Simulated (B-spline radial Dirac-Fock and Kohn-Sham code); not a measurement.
# Neutral hassium: differential elastic cross section for electrons at 3.03 keV

These are calculated numbers from an atomic code on a B-spline grid; the model is relativistic (Dirac) partial waves in the static field of the Dirac-Fock atom with Furness-McCarthy exchange, without polarisation or absorption potentials.

```
θ (°)  dσ/dΩ (a₀²/sr)  Sherman function
    5            61.3            -0.001
   10            9.82            -0.003
   15            3.04             0.002
   20            1.41             0.017
   25           0.801             0.031
   30           0.498             0.022
   35           0.325            -0.018
   40           0.224            -0.079
   45           0.167            -0.121
   50           0.136            -0.105
   55           0.118            -0.026
   60           0.104             0.082
   65          0.0896             0.188
   70          0.0726             0.267
   75          0.0539             0.301
   80          0.0368             0.238
   85          0.0251            -0.017
   90          0.0219            -0.399
   95          0.0283            -0.496
  100          0.0425            -0.358
  105          0.0600            -0.206
  110          0.0747            -0.088
  115          0.0808             0.005
  120          0.0747             0.089
  125          0.0569             0.183
  130          0.0326             0.327
  135          0.0109             0.662
  140         0.00252             0.237
  145          0.0174            -0.446
  150          0.0610            -0.263
  155           0.133            -0.169
  160           0.225            -0.114
  165           0.323            -0.076
  170           0.410            -0.047
  175           0.470            -0.022
```

The total elastic cross section is 7.17 a₀², the first transport cross section 1.04 a₀² and the second, weighted with (3/2) sin²θ, 1.10 a₀². The mean deflection is ⟨1 − cos θ⟩ = 0.145, and 6.1 % of the collisions scatter beyond 90°.

On this grid of angles the cross section has minima near 90°, 140°.

Phase shifts modulo π (rad) for κ = −1 to −5: -1.506, -0.723, 0.527, -1.191, 0.537.
